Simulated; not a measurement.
Species: Ds I. Configuration: [Rn] 5f14 6d9 7s1 (a chosen configuration; the ground configuration is not known). All-electron calculation, Dirac Kohn-Sham, revPBE, spin-unpolarised, spherical densities, point nucleus; open shells fill j = l - 1/2 first. Program: a radial shooting solver on a logarithmic mesh with Libxc functionals.

Unscreened Slater integrals over Kohn-Sham orbitals (cm^-1). Large and small components are both included.

\begin{tabular}{lr}
integral & value \\ \hline
F0(6d5/2,6d5/2) & 98370 \\
F2(6d5/2,6d5/2) & 50490 \\
F4(6d5/2,6d5/2) & 33160 \\
F0(6d5/2,6d3/2) & 103010 \\
F2(6d5/2,6d3/2) & 52934 \\
G2(6d5/2,6d3/2) & 52614 \\
G4(6d5/2,6d3/2) & 34701 \\
F0(6d5/2,7s1/2) & 83305 \\
G2(6d5/2,7s1/2) & 32453 \\
F0(6d5/2,6p3/2) & 116670 \\
F2(6d5/2,6p3/2) & 55118 \\
G1(6d5/2,6p3/2) & 61869 \\
G3(6d5/2,6p3/2) & 38558 \\
F0(6d3/2,6d3/2) & 108360 \\
F2(6d3/2,6d3/2) & 56314 \\
F0(6d3/2,7s1/2) & 85806 \\
G2(6d3/2,7s1/2) & 29178 \\
F0(6d3/2,6p3/2) & 124640 \\
F2(6d3/2,6p3/2) & 61892 \\
G1(6d3/2,6p3/2) & 73532 \\
G3(6d3/2,6p3/2) & 45794 \\
F0(7s1/2,7s1/2) & 75156 \\
F0(7s1/2,6p3/2) & 92051 \\
G1(7s1/2,6p3/2) & 12924 \\
F0(6p3/2,6p3/2) & 151930 \\
F2(6p3/2,6p3/2) & 83059 \\
\end{tabular}

The run behind this took 0.22 s (wall time) on one thread (processor not recorded).
